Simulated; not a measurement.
## Redistribution: Si(SiH3)F3 + C2H4Si → SiH(SiH3)F2 + C2H3FSi

Species: Si(SiH3)F3, singlet; C2H4Si (ethynylsilane) `C#C[SiH3]`, singlet; SiH(SiH3)F2, singlet; C2H3FSi `C#C[SiH2]F`, singlet. The partners trade F for H; both sit on Si, so the bond types are kept.

Shapes, held fixed at every level: PBE0-D4/def2-TZVP. Programs: an electronic-structure code. The zero-point and thermal change to 298 K, harmonic and unscaled (PBE0-D4/def2-TZVP), is +1.3 kJ/mol.

```
               level                    kind  ΔH(298 K) (kJ/mol)  less CCSD(T)/CBS estimate core time (sum over the molecules)
       HF/def2-TZVPP            Hartree–Fock               +28.0                       -2.6                                  –
    SPW92/def2-TZVPP                     LDA               +36.7                       +6.1                               15 s
r2SCAN-D4/def2-TZVPP                meta-GGA               +33.3                       +2.7                               54 s
  wB97M-V/def2-TZVPP  range-separated hybrid               +31.7                       +1.1                            1.8 min
   B2PLYP/def2-TZVPP           double hybrid               +29.4                       -1.2                               51 s
    CCSD(T)/def2-SVP   coupled cluster or CI               +30.4                       -0.2                               30 s
  CCSD(T)/def2-TZVPP   coupled cluster or CI               +31.9                       +1.3                             14 min
CCSD(T)/CBS estimate   coupled cluster or CI               +30.6                        0.0                             16 min
```

The highest level, CCSD(T)/CBS estimate, gives ΔH(298 K) = +30.6 kJ/mol; the levels span +28.0 to +36.7. The column of differences is taken from that level and isn't an error. No measured value is set beside it here. The CBS estimate extrapolates MP2 from def2-TZVPP and def2-QZVPP and adds CCSD(T) − MP2 in the triple-zeta set, cores frozen. Core time is wall time times threads, on shared x86 and Arm servers, and rough.

Timing: 28 of the runs behind this (inputs of 7 to 8 atoms) took 0.45 s to 4.4 min of wall time each (median 6 s), on 2 to 4 threads (processor not recorded). Among them: CCSD(T)/def2-SVP single point (4 runs), 0.6 to 4.4 s each; r2SCAN-D4/def2-TZVPP single point (4 runs), 1.5 to 8 s each; wB97M-V/def2-TZVPP single point (4 runs), 3.2 to 13 s each; CCSD(T)/def2-TZVPP single point (4 runs), 6.5 s to 2.3 min each; PBE0-D4/def2-TZVP vibrational analysis (4 runs), 29 s to 4.4 min each. This isn't a like-for-like benchmark. The program was a development build.
